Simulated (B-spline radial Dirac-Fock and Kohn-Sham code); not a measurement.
Method: Dirac-Fock energy differences between relaxed states, corrected for Breit and QED terms. Computed with a radial atomic solver. Free neutral atoms.

Question: Order these X-ray lines by photon energy, lowest first.
A. Nb Kβ2'
B. Sb Kβ1
C. Lr Lβ6
D. Mo Kβ2'
E. Bk Lβ6
F. Am Lγ2

Answer: E (17679.5 eV), A (18951.3 eV), D (19962.9 eV), C (20172.7 eV), F (22363.8 eV), B (29721.6 eV).
